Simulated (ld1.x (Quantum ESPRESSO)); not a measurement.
Ar: ultrasoft pseudisation with PBE, scalar-relativistic reference atom.

```json
{
  "Element": "argon",
  "Generator": "ld1.x (Quantum ESPRESSO) 7.5",
  "Type": "ultrasoft",
  "Functional": "PBE",
  "Relativity": "scalar-relativistic",
  "Frozen core": "[Ne]",
  "Valence charge": "8",
  "Reference configuration": "3s2 3p6",
  "Partial waves": "3s (bound): rcut 0.75, rcutus 0.95 bohr; 3s channel at -0.6 Ry: rcut 0.75, rcutus 0.95 bohr; 3p (bound): rcut 1.05, rcutus 1.40 bohr; 3p channel at -0.3 Ry: rcut 1.05, rcutus 1.40 bohr; 3d channel at 0.3 Ry: rcut 0.95, rcutus 1.25 bohr; 3d channel at 1.4 Ry: rcut 0.95, rcutus 1.25 bohr",
  "Local potential": "all-electron potential smoothed inside 0.90 bohr (lloc = -1)",
  "Core correction": "none",
  "Augmentation charge": "built from norm-conserving waves at rcut, not smoothed further"
}
```

All-electron outer shells of the reference configuration (PBE, scalar-relativistic, ld1.x):

```tsv
shell	level (eV)	outermost node (bohr)	outermost maximum (bohr)
2s	-296.99	0.12	0.34
2p	-229.89	–	0.28
3s	-24.29	0.52	1.17
3p	-10.27	0.49	1.30
```

**Question.** Does the generator finish with these settings?

**Answer.** No. ld1.x (Quantum ESPRESSO) 7.5 stopped with "run_pseudo: Errors in PS-KS equation": the pseudo-atom solver did not find the valence states with the expected number of nodes, which is the usual sign of a ghost state. Before that it printed "Warning: n=1, l=0 expected 0 nodes, found 1".

The calculation behind this lasted 0.65 s of wall time on one thread (processor not recorded).
